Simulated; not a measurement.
Born–Oppenheimer molecular dynamics of CH₁₀GeSi (13 atoms, charge 0, multiplicity 1). It starts at the highest image of a converged band. Of that band: Neighbouring images differ by up to 2.9 eV, so the band resolves the path poorly. A vibrational analysis at the climbing image gives one clearly imaginary mode, 1566i cm⁻¹: a first-order saddle point.

Method: RKS PBE0-D4/def2-SVP.

```json
{"ensemble": "NVE (velocity Verlet)", "time step": "0.5 fs", "steps asked": "200", "starting velocities drawn for": "300 K", "seed": "3990"}
```

First frame:

```xyz
13
Properties=species:S:1:pos:R:3
Ge 0.159 -0.082 0.086
C -0.262 0.159 2.311
H -1.350 0.289 2.233
H -0.032 -0.474 3.188
H 0.263 1.119 2.416
H 1.617 0.196 -0.294
H -0.593 1.300 0.005
H -0.690 -1.057 -0.748
Si 1.209 -2.634 0.965
H 0.156 -3.713 1.017
H 1.975 -2.887 -0.310
H 2.173 -2.952 2.083
H 0.319 -0.862 1.651
```

**Question.** How far do the bonds stretch over the last three quarters of this one trajectory? (Pairs bonded in most of those frames.)

**Answer.** 
```csv
bond,mean (Å),spread (Å),shortest,longest
Ge1–H6,1.552,0.021,1.51,1.59
Ge1–H7,1.555,0.019,1.52,1.59
Ge1–H8,1.558,0.031,1.50,1.62
Ge1–Si9,2.407,0.202,2.11,2.74
C2–H3,1.106,0.032,1.05,1.16
C2–H4,1.103,0.026,1.05,1.16
C2–H5,1.108,0.039,1.04,1.17
C2–H13,1.106,0.031,1.04,1.17
Si9–H10,1.499,0.013,1.48,1.53
Si9–H11,1.502,0.054,1.42,1.58
Si9–H12,1.499,0.016,1.47,1.53
```

Mean temperature of the second half: 2399 K. The conserved energy stayed within 0.2 meV per atom of its start (net change 0.016 meV per atom), so the integration is sound. The kinetic energy rose, since the run started high on the potential surface and went downhill. It ends in pieces (CH4 + GeH6Si), so much of that is their flight and rotation, not heat. A run of 0.1 ps of so small a system gives no equilibrium averages. The orbitals stay closed-shell, which can raise the energy where a bond breaks towards radicals; this wasn't checked here.

Run time: 5.1 min on 4 threads of Arm Neoverse V1, with other jobs on the host, peak memory 0.28 GiB.
